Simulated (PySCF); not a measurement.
Al2(mu-Cl)2(F)4 (Al2Cl2F4), SMILES [F][Al]([Cl])[F].[F][Al]([F])[Cl] (of the two monomers; the molecule is their bridged dimer), neutral, multiplicity 1.

The structure is a stationary point at B3LYP-D3(BJ)/def2-SVP. The isomer is the one that the SMILES or the coordinates give; other isomers of the formula were not compared.

These are TDA-CAM-B3LYP/def2-SVPD in PySCF values and carry that method's errors.

Vertical excitations.  State labels are in the subgroup D2h.

```
state  symmetry  energy (eV)  λ (nm)      f                                                                    main pairs
-----  --------  -----------  ------  -----  ----------------------------------------------------------------------------
S1          B1g         8.58     144  0.000                                                                HOMO→LUMO 89 %
S2          B3u         8.81     141  0.036                                                              HOMO−1→LUMO 84 %
S3           Au         9.22     134  0.000                                            HOMO→LUMO+1 63 %, HOMO→LUMO+3 28 %
S4          B3g         9.28     134  0.000                                                              HOMO−3→LUMO 84 %
S5          B2u         9.29     134  0.209                                                              HOMO−2→LUMO 93 %
S6          B2g         9.39     132  0.000                      HOMO−1→LUMO+1 48 %, HOMO−4→LUMO 31 %, HOMO−1→LUMO+3 11 %
S7           Au         9.76     127  0.000                                          HOMO−6→LUMO 66 %, HOMO−9→LUMO+1 19 %
S8          B2g         9.80     127  0.000  HOMO−4→LUMO 41 %, HOMO−1→LUMO+3 20 %, HOMO−7→LUMO+1 15 %, HOMO−1→LUMO+1 14 %
S9          B1g         9.83     126  0.000                                          HOMO−9→LUMO 67 %, HOMO−6→LUMO+1 21 %
S10         B3u         9.85     126  0.119                        HOMO−7→LUMO 61 %, HOMO−4→LUMO+1 18 %, HOMO→LUMO+2 10 %
T1          B1g         8.24     150      0                                                                HOMO→LUMO 83 %
T2          B3u         8.45     147      0                                                              HOMO−1→LUMO 77 %
T3          B2u         8.75     142      0                                                              HOMO−2→LUMO 82 %
T4           Au         8.95     139      0                                            HOMO→LUMO+1 61 %, HOMO→LUMO+3 26 %
```
Triplets are in the Tamm–Dancoff approximation.
